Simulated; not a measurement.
A geometry optimisation was started from the structure below. GeH2(SiH3)2, start shape: trigonal monopyramidal, second arrangement of the ligands; pre-relaxed with PBE/def2-TZVP. The geometry shown is the pre-relaxed one.

```xyz
11

Ge    -0.7173     0.0000    -0.6505
Si    -1.0680     0.0000     1.7153
H     -2.5276     0.0000     2.0448
H     -0.4381    -1.2146     2.3209
H     -0.4381     1.2146     2.3209
Si     1.6177     0.0000    -1.2138
H      2.4507     0.0000     0.0294
H      1.9635    -1.2162    -2.0130
H      1.9635     1.2162    -2.0130
H     -1.4031     1.2458    -1.2705
H     -1.4031    -1.2458    -1.2705
```
Charge 0, spin multiplicity 1.

The numbers are results of frozen-core MP2/def2-TZVP, restricted, not measurements.

After 7 energy evaluations the energy has fallen by 0.62 kcal/mol and the intended bonds are there, in a shape that is tetrahedral. The end point (Cs): first-order saddle, 92i cm⁻¹. The lowest imaginary mode moves mainly H8, H9, H7. The symmetry of the start probably held the run here.
Followed downhill from there, the structure relaxes by a further 0.85 kcal/mol and now the bonds are those of the previous point, in a shape that is tetrahedral (now against before: another conformation, H–Si–Ge–Si torsions 59/60/179/180° against 0/59/120/180°). The end point (C2v): minimum.

Final distances Ge1–Si2 2.374 Å, Ge1–Si6 2.374 Å, Ge1–H10 1.532 Å, Ge1–H11 1.532 Å; angles at Ge1 108, 109, 109, 109, 109, 111°.

Bonds are judged by distance (1.2 times the sum of covalent radii, 1.32 for bridging hydrogen, 1.5 where pieces are held stiffly; atoms across a flat four-ring of two O, N, S or halogen bridges, and doubly bridged s-block atoms, are not joined).
